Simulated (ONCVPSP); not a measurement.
# Varying the ONCV potential for polonium

Base potential:

- Element: polonium (Po)
- Generator: ONCVPSP 4.0.1
- Type: optimised norm-conserving Vanderbilt (ONCV)
- Functional: PBE
- Relativity: scalar-relativistic
- Frozen core: [Xe] 4f14
- Valence charge: 16
- Reference configuration: 5d10 6s1.75 6p4.25
- Partial waves: 6s: rc 1.55 bohr, ncon 4, nbas 7, qcut 3.4 1/bohr, 2 projectors, debl 1.5 Ha; 6p: rc 1.90 bohr, ncon 4, nbas 8, qcut 4.1 1/bohr, 2 projectors, debl 1.5 Ha; 5d: rc 1.90 bohr, ncon 3, nbas 8, qcut 6.7 1/bohr, 3 projectors, debl 3.4 Ha
- Local potential: polynomial inside 1.10 bohr (lpopt 3, dvloc0 0 Ha)
- Core correction: Teter function, fcfact 1.5, rcfact 1.35

Cutoffs, loose and tight: the cutoffs (Ha) at which the residual kinetic energy of the hardest occupied pseudo-wave falls to 1 and 0.1 mHa per electron. They do not see the model core or the augmentation charge, which bear on the density cutoff. Test errors are all-electron minus pseudo excitation energies from the reference, over the configurations 5d10 6s2 6p4; 5d10 6s2 6p3; 5d10 6s2 6p2; 5d10 6s0 6p6. A dash means not determined; rows that change the core or the reference have their own tests.

A true bound ghost makes a file unfit for plane-wave use even where its test errors are small: the radial tests pick states by their node count and pass the ghost by.

| change | outcome | cutoff, loose | cutoff, tight | bound ghosts | GHOST(+) flags above zero | largest test error (meV) |
| --- | --- | --- | --- | --- | --- | --- |
| base | generated | 46 Ha | 57 Ha | s, p | s | -24 |
| s: qcut 3.3 | generated | 46 Ha | 56 Ha | s, p | s | -24 |
| s: qcut 4 | generated | 47 Ha | 58 Ha | s, p | s | -24 |
| s: qcut 4.5 | failed: ERROR pspot: first pseudo wave function has node, program will stop | – | – | – | – | – |
| s: qcut 4.8 | failed: ERROR pspot: first pseudo wave function has node, program will stop | – | – | – | – | – |

Task: What comes out with this change to the base: s: qcut 2.7?

Result: outcome: generated; cutoff, loose: 43 Ha; cutoff, tight: 54 Ha; bound ghosts: s, p; GHOST(+) flags above zero: s; largest test error (meV): -25.

Task: What comes out with this change to the base: s: qcut 2.2?

Result: outcome: generated; cutoff, loose: 39 Ha; cutoff, tight: 53 Ha; bound ghosts: s, p; GHOST(+) flags above zero: s; largest test error (meV): -25.

Reading the sweep of the qcut of the s channel (base included, trends over the rows without a ghost): Bound ghosts are found at 2.2, 2.7, 3.3, 3.4, 4 1/bohr. Every judged row has one, so this setting neither creates nor removes them. The generation fails at 4.5, 4.8 1/bohr.

Timing: 7 timed runs behind this (2 unconverged or failed) lasted 0.29 to 5.6 s of wall time each (median 5.6 s), on one thread (processor not recorded).
